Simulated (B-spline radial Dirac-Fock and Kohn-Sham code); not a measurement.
# Relativistic shifts of the levels of Ac⁵⁺

System: Ac⁵⁺, [Xe] 4f14 5d10 6s2 6p4.

Both columns are ΔSCF binding energies of the configuration average from a radial atomic solver: non-relativistic Hartree-Fock with a point nucleus, and Dirac-Fock with a finite nucleus and the Coulomb interaction alone, averaged over the two j levels with weights 2j+1.

```
shell  Hartree-Fock (eV)  Dirac-Fock (eV)  shift (eV)  shift (%)
   1s            94378.4         107466.9   +13088.52     +13.87
   2s            16416.2          20000.9    +3584.62     +21.84
   2p            15838.5          17064.5    +1226.04      +7.74
   3s             4173.7           5087.5     +913.85     +21.90
   3p             3894.0           4241.2     +347.28      +8.92
   3d             3377.1           3346.3      -30.81      -0.91
   4s             1098.3           1339.7     +241.43     +21.98
   4p              969.9           1055.4      +85.49      +8.81
   4d              732.9            719.3      -13.54      -1.85
   4f              404.6            370.4      -34.14      -8.44
   5s              284.8            338.0      +53.23     +18.69
   5d              145.2            138.3       -6.88      -4.74
   6s              82.90            93.66      +10.76     +12.98
   6p              67.57            69.72       +2.15      +3.18
```

Relativity binds 1s, 2s, 2p, 3s, 3p, 4s, 4p, 5s, 6s, 6p more strongly, among those listed most of all 4s in relative terms, and 3d, 4d, 4f, 5d more weakly, because the contracted s and p shells screen the nucleus better.

Values without a named source are computed, but for edge energies of neutral atoms, which are taken from tables.
